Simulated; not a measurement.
All-electron atom: Ar4+ in [Ne] 3s2 3p1.75 4s0.25 (fractional occupations, a model configuration).

All-electron calculation, non-relativistic Kohn-Sham, LDA (Slater exchange, Perdew-Zunger correlation), spin-unpolarised, spherical densities, point nucleus. Program: a radial shooting solver on a logarithmic mesh with Libxc functionals.

Energy parts (hartree):
| part | energy |
|---|---|
| total | -520.27842 |
| kinetic | 519.44824 |
| electron-nucleus | -1204.89662 |
| Hartree | 192.34315 |
| exchange-correlation | -27.17318 |

Orbitals (lengths in bohr, moments of r in powers of bohr; <r^-3> diverges for s and p1/2; r(max) is where P^2 peaks; r(90%) holds 90 % of the orbital's charge):
orbital  occ.  eigenvalue (hartree)  <r^-3>      <r^4>  r(90%)   r(max)
1s          2             -116.5049       -  0.0002583   0.154  0.05668
2s          2             -13.37720       -    0.07531   0.650   0.3409
2p          6             -11.04188   125.7    0.06464   0.622   0.2805
3s          2              -3.04410       -      4.961    1.85    1.113
3p       1.75              -2.46749   16.01      6.660    2.00    1.159
4s       0.25              -1.17838       -      112.4    4.02    2.686

The highest occupied level is 4s at -32.065 eV. The electron density at the nucleus is 3833 e/bohr^3. Summed over all electrons, <r^2> = 10.86 bohr^2, which gives a Langevin (diamagnetic) susceptibility term of -8.6 x 10^-6 cm^3/mol. The density falls to 0.001 e/bohr^3 at r = 3.18 bohr.

The calculation behind this took 0.08 s on one thread of Arm Neoverse N1. The host was shared, so the time is rough.
